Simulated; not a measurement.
The numbers below are computed, except where a source is named.
Species: the aluminium ion Al3+. Configuration: [He] 2s2 2p5.75 3d0.25 (fractional occupations, a model configuration). Level of theory: non-relativistic Kohn-Sham, BLYP, spin-polarised, spherical densities, point nucleus; open shells are filled with parallel spins first (a radial shooting solver on a logarithmic mesh with Libxc functionals).

Normalised radial functions P(r) = r R(r), r in bohr:

r,3s up
0.00914,0.0666
0.01321,0.0911
0.01908,0.1214
0.02779,0.1566
0.04015,0.1891
0.05801,0.2070
0.08382,0.1899
0.1221,0.1101
0.1764,-0.0426
0.2548,-0.2400
0.3682,-0.3842
0.5363,-0.3295
0.7748,-0.0046
1.119,0.4658
1.617,0.7728
2.337,0.6667
3.404,0.2966
4.918,0.0587
7.106,0.0037

3s up (empty): eigenvalue -35.344 eV, 2 radial nodes at r = 0.162, 0.778 bohr, <r> = 2.01 bohr, 90 % of the charge inside 2.97 bohr.

The calculation behind this took 0.11 s of wall time on one thread (processor not recorded).
